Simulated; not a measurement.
Results of a calculation; reference values are marked as such.
The niobium ion Nb14+, configuration [Ar] 3d9. Code: a radial shooting solver on a logarithmic mesh with Libxc functionals. Model: Dirac Kohn-Sham, PBE, spin-unpolarised, spherical densities, point nucleus; open shells fill j = l - 1/2 first.

Normalised radial functions P(r) = r R(r) (large component), r in bohr:

r,3s1/2
0.002148,0.1603
0.002688,0.1939
0.003362,0.2331
0.00424,0.2798
0.005305,0.3304
0.006637,0.3850
0.008303,0.4412
0.01039,0.4945
0.013,0.5380
0.01626,0.5615
0.02034,0.5518
0.02545,0.4930
0.03184,0.3693
0.03983,0.1699
0.05023,-0.1134
0.06284,-0.4335
0.07862,-0.7383
0.09836,-0.9334
0.1231,-0.9099
0.154,-0.5889
0.1926,0.0179
0.241,0.7679
0.3015,1.4129
0.3771,1.7118
0.4756,1.5642
0.595,1.1122
0.7444,0.6071
0.9314,0.2451
1.165,0.0688
1.458,0.0123

3s1/2: eigenvalue -750.83 eV, 2 radial nodes at r = 0.0461, 0.192 bohr, <r> = 0.435 bohr, 90 % of the charge inside 0.640 bohr.

The calculation behind this took 0.09 s on one thread (processor not recorded).
